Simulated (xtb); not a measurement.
xtb input:

```bash
xtb mol.xyz --gfn 2 --sp --chrg -1 --uhf 0
```
mol.xyz:
```
5

O     -0.97212285    -0.60096692    -0.89102347
S     -0.28491959    -0.07238097     0.31048704
O     -0.04351813     1.39597307     0.20681504
O      1.36688138    -0.65625544     0.11691911
H      1.74879025     0.04809000    -0.42947801
```

Which total energy does the run end on?

-16.19431 Eh (GFN2-xTB).

It need not be the lowest isomer of its formula. Whether it binds its extra electron was not tested at this geometry.
